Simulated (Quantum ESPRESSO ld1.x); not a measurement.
Species: Am24+. Configuration: [Xe] 4f14 5d3.

Calculated with ld1.x of Quantum ESPRESSO 7.5: scalar-relativistic Kohn-Sham, LDA (Slater exchange, VWN5 correlation), spin-polarised, spherical densities, point nucleus; open shells are filled with parallel spins first.

Energy parts (eV):
part                      energy
total                  -820673.5
kinetic                 981633.7
electron-nucleus      -2050237.0
Hartree                 260500.2
exchange-correlation    -12570.4

Orbitals (lengths in bohr, moments of r in powers of bohr; <r^-3> diverges for s and p1/2; r(max) is where P^2 peaks):
[
 {"orbital": "1s up", "occ.": "1", "eigenvalue (eV)": "-126169", "r(max)": "0.0076", "<r^-3>": "-", "<1/r>": "130.6", "<r>": "0.01299"},
 {"orbital": "1s down", "occ.": "1", "eigenvalue (eV)": "-126169", "r(max)": "0.0076", "<r^-3>": "-", "<1/r>": "130.6", "<r>": "0.01299"},
 {"orbital": "2s up", "occ.": "1", "eigenvalue (eV)": "-24369.2", "r(max)": "0.046", "<r^-3>": "-", "<1/r>": "30.77", "<r>": "0.05454"},
 {"orbital": "2s down", "occ.": "1", "eigenvalue (eV)": "-24368.3", "r(max)": "0.046", "<r^-3>": "-", "<1/r>": "30.77", "<r>": "0.05454"},
 {"orbital": "2p up", "occ.": "3", "eigenvalue (eV)": "-20103.2", "r(max)": "0.040", "<r^-3>": "54530", "<1/r>": "25.16", "<r>": "0.05132"},
 {"orbital": "2p down", "occ.": "3", "eigenvalue (eV)": "-20102.4", "r(max)": "0.040", "<r^-3>": "54530", "<1/r>": "25.16", "<r>": "0.05132"},
 {"orbital": "3s up", "occ.": "1", "eigenvalue (eV)": "-6652.75", "r(max)": "0.130", "<r^-3>": "-", "<1/r>": "11.31", "<r>": "0.1408"},
 {"orbital": "3s down", "occ.": "1", "eigenvalue (eV)": "-6652.25", "r(max)": "0.130", "<r^-3>": "-", "<1/r>": "11.31", "<r>": "0.1408"},
 {"orbital": "3p up", "occ.": "3", "eigenvalue (eV)": "-5478.37", "r(max)": "0.134", "<r^-3>": "13420", "<1/r>": "9.742", "<r>": "0.1458"},
 {"orbital": "3p down", "occ.": "3", "eigenvalue (eV)": "-5477.84", "r(max)": "0.134", "<r^-3>": "13420", "<1/r>": "9.742", "<r>": "0.1458"},
 {"orbital": "3d up", "occ.": "5", "eigenvalue (eV)": "-4515.56", "r(max)": "0.110", "<r^-3>": "1447", "<1/r>": "9.007", "<r>": "0.1328"},
 {"orbital": "3d down", "occ.": "5", "eigenvalue (eV)": "-4514.84", "r(max)": "0.110", "<r^-3>": "1447", "<1/r>": "9.007", "<r>": "0.1328"},
 {"orbital": "4s up", "occ.": "1", "eigenvalue (eV)": "-2148.49", "r(max)": "0.289", "<r^-3>": "-", "<1/r>": "4.963", "<r>": "0.3029"},
 {"orbital": "4s down", "occ.": "1", "eigenvalue (eV)": "-2147.61", "r(max)": "0.289", "<r^-3>": "-", "<1/r>": "4.963", "<r>": "0.3029"},
 {"orbital": "4p up", "occ.": "3", "eigenvalue (eV)": "-1763.61", "r(max)": "0.310", "<r^-3>": "3630", "<1/r>": "4.328", "<r>": "0.3273"},
 {"orbital": "4p down", "occ.": "3", "eigenvalue (eV)": "-1762.70", "r(max)": "0.310", "<r^-3>": "3630", "<1/r>": "4.329", "<r>": "0.3272"},
 {"orbital": "4d up", "occ.": "5", "eigenvalue (eV)": "-1396.53", "r(max)": "0.313", "<r^-3>": "361.0", "<1/r>": "3.920", "<r>": "0.3378"},
 {"orbital": "4d down", "occ.": "5", "eigenvalue (eV)": "-1395.48", "r(max)": "0.313", "<r^-3>": "361.2", "<1/r>": "3.921", "<r>": "0.3376"},
 {"orbital": "4f up", "occ.": "7", "eigenvalue (eV)": "-1014.95", "r(max)": "0.269", "<r^-3>": "82.78", "<1/r>": "3.595", "<r>": "0.3283"},
 {"orbital": "4f down", "occ.": "7", "eigenvalue (eV)": "-1013.86", "r(max)": "0.269", "<r^-3>": "82.90", "<1/r>": "3.597", "<r>": "0.3279"},
 {"orbital": "5s up", "occ.": "1", "eigenvalue (eV)": "-896.671", "r(max)": "0.584", "<r^-3>": "-", "<1/r>": "2.366", "<r>": "0.6006"},
 {"orbital": "5s down", "occ.": "1", "eigenvalue (eV)": "-892.698", "r(max)": "0.584", "<r^-3>": "-", "<1/r>": "2.373", "<r>": "0.5995"},
 {"orbital": "5p up", "occ.": "3", "eigenvalue (eV)": "-764.931", "r(max)": "0.643", "<r^-3>": "1047", "<1/r>": "2.088", "<r>": "0.6601"},
 {"orbital": "5p down", "occ.": "3", "eigenvalue (eV)": "-760.473", "r(max)": "0.643", "<r^-3>": "1052", "<1/r>": "2.092", "<r>": "0.6593"},
 {"orbital": "5d up", "occ.": "3", "eigenvalue (eV)": "-628.244", "r(max)": "0.696", "<r^-3>": "98.96", "<1/r>": "1.856", "<r>": "0.7218"},
 {"orbital": "5d down", "occ.": "0", "eigenvalue (eV)": "-623.603", "r(max)": "0.696", "<r^-3>": "99.23", "<1/r>": "1.858", "<r>": "0.7216"}
]

The highest occupied level is 5d up at -628.24 eV. Spin moment in Bohr magnetons: 3. For comparison, the ionisation energy in NIST's Atomic Spectra Database is 646 eV (theoretical). In exact Kohn-Sham theory the highest level is minus the ionisation energy; the functional's error, spin-orbit coupling or QED terms that a run lacks, the filling of open shells and the uncertainty of a tabulated value can all part the two. Summed over all electrons, <r^2> = 9.894 bohr^2, which gives a Langevin (diamagnetic) susceptibility term of -7.84 x 10^-6 cm^3/mol.

Beside tabulated values, note that scalar-relativistic runs lack spin-orbit coupling.

The run behind this took 0.98 s on one thread (processor not recorded).
